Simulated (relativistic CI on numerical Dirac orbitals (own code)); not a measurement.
# Forbidden transitions in Fm34+

These numbers are calculated, not measured: Dirac-Coulomb-Breit CI, separate exchange-only KLI orbitals for each configuration, a model potential for QED, unscaled Slater integrals (own radial code, finite nucleus).

Configuration list (outside the closed core [Kr] 4d10): 4f14.5s2.5p4, 4f14.5s.5p5, 4f14.5s2.5p3.5d, 4f14.5p6, 4f14.5s.5p4.5d, 4f14.5s2.5p3.5f, 4f14.5s2.5p3.5g, 4f14.5s.5p4.5f, 4f13.5s2.5p5, 4f14.5p5.5d, 4f14.5s.5p3.5d2, 4f14.5s2.5p3.6s, 4f14.5s2.5p2.5d.5f, 4f14.5s.5p4.5g, 4f14.5s2.5p3.6p, 4f14.5p5.5f, 4f14.5p5.6s, 4f13.5s2.5p4.5d, 4f14.5s.5p3.5d.6s, 4f14.5s2.5p2.5f.6s, 4f14.5s.5p4.6s, 4f14.5s2.5p3.6d, 4f14.5s2.5p2.5d2, 4f14.5s2.5p.5d3, 4f14.5s.5p2.5d3, 4f14.5s2.5p.5d2.5f, 4f14.5s2.5p.5d2.5g, 4f14.5s.5p2.5d2.5f, 4f14.5p4.5d2, 4f14.5p3.5d3, 4f14.5p3.5d2.5f, 4f14.5p3.5d2.5g, 4f14.5s2.5p2.6s2, 4f14.5s2.5p.5d.6s2, 4f14.5s.5p2.5d.6s2, 4f14.5s2.5p.5f.6s2, 4f14.5s2.5p.5g.6s2, 4f14.5s.5p2.5f.6s2. Double excitations out of closed p, d and f shells are left out; levels of such configurations are missing from the list, as are those of other unlisted configurations, and high levels can miss mixing partners. These lack a partner that the ground configuration has and come out too high: 4f13.5s2.5p4.5d, 4f14.5s2.5p3.6s, 4f14.5s.5p4.5g, 4f14.5s2.5p3.6p, 4f14.5s.5p4.6s.

```
λ vac (Å)                       Lower                           Upper  Type   A (s⁻¹)        gf  Branching (%)
   39.018   4f14.5s2.5p3.5d 3F°_4 [9]  4f14.5s2.5p2.5d.5f 3H°_6 [209]    E2  7.68e+08  2.28e-03           23.3
   98.890  4f14.5s2.5p3.5d 3D°_3 [26]      4f14.5s2.5p3.5d 3F°_4 [90]    M1  2.87e+06  3.79e-05            5.8
   98.921  4f14.5s2.5p3.5d 5D°_4 [27]      4f14.5s2.5p3.5d 3F°_4 [90]    M1  1.11e+07  1.46e-04           22.2
   99.361       4f14.5s2.5p4 3P_1 [3]          4f14.5s2.5p4 3P_0 [18]    M1  3.21e+07  4.75e-05           45.7
   101.54       4f14.5s2.5p4 3P_2 [1]           4f14.5s2.5p4 1D_2 [4]    E2  3.16e+06  2.44e-05           27.6
   101.54       4f14.5s2.5p4 3P_2 [1]           4f14.5s2.5p4 1D_2 [4]    M1  7.57e+06  5.85e-05           66.2
   101.97       4f14.5s2.5p4 1D_2 [4]          4f14.5s2.5p4 3P_0 [18]    E2  9.43e+06  1.47e-05           13.4
   103.21  4f14.5s2.5p3.5d 3G°_5 [31]      4f14.5s2.5p3.5d 3F°_4 [90]    M1  3.15e+06  4.53e-05            6.3
   103.38   4f14.5s2.5p3.5d 3F°_4 [9]      4f14.5s2.5p3.5d 3G°_5 [31]    E2  1.79e+06  3.15e-05           36.6
   103.38   4f14.5s2.5p3.5d 3F°_4 [9]      4f14.5s2.5p3.5d 3G°_5 [31]    M1  2.39e+06  4.22e-05           49.0
   104.27       4f14.5s2.5p4 3P_2 [1]           4f14.5s2.5p4 3P_1 [3]    E2  2.09e+06  1.02e-05           11.2
   104.27       4f14.5s2.5p4 3P_2 [1]           4f14.5s2.5p4 3P_1 [3]    M1  1.23e+07  6.04e-05           65.8
   104.31   4f14.5s2.5p3.5d 3F°_4 [9]      4f14.5s2.5p3.5d 3F°_4 [30]    E2  1.27e+06  1.86e-05           24.7
   104.31   4f14.5s2.5p3.5d 3F°_4 [9]      4f14.5s2.5p3.5d 3F°_4 [30]    M1  1.46e+06  2.15e-05           28.5
   104.70   4f14.5s2.5p3.5d 3F°_3 [8]      4f14.5s2.5p3.5d 3G°_4 [20]    E2  1.85e+06  2.73e-05           36.8
   104.70   4f14.5s2.5p3.5d 3F°_3 [8]      4f14.5s2.5p3.5d 3G°_4 [20]    M1  2.27e+06  3.36e-05           45.2
   108.07   4f14.5s2.5p3.5d 3F°_4 [9]      4f14.5s2.5p3.5d 5D°_4 [27]    M1  9.46e+06  1.49e-04           67.2
   110.56       4f14.5s2.5p4 1S_0 [2]           4f14.5s2.5p4 3P_1 [3]    M1  4.31e+06  2.37e-05           23.0
   118.77  4f14.5s2.5p3.5d 1F°_3 [39]      4f14.5s2.5p3.5d 3F°_4 [90]    M1  3.12e+06  5.95e-05            6.3
   119.73  4f14.5s2.5p3.5d 3D°_3 [11]      4f14.5s2.5p3.5d 5D°_4 [27]    M1  3.75e+06  7.25e-05           26.6
```

Terms are leading LS components. Brackets give the number of a level in order of energy, since labels repeat. The list gives strong lines, with weight on those to low levels, among the lowest 400 of 9325 levels, so that lines to higher ones, which can be the strongest, are missing. Levels whose partners in the same complex of configurations lie outside the list can be far off, and so can their lines. Rates are taken at the computed energies, electric ones in the length gauge.

At this charge energies of transitions that change n are usually good to better than 1 %, and those within a shell (Δn = 0) to a few per cent.

LS names give the leading component of a level, which can be under half, so a name can repeat, a term be missing and a line seem to break the LS rules.

Timing: the calculation behind this took 21 s of wall time on one thread of Intel Xeon Platinum 8223CL (Skylake/Cascade Lake). The host was shared with other jobs.
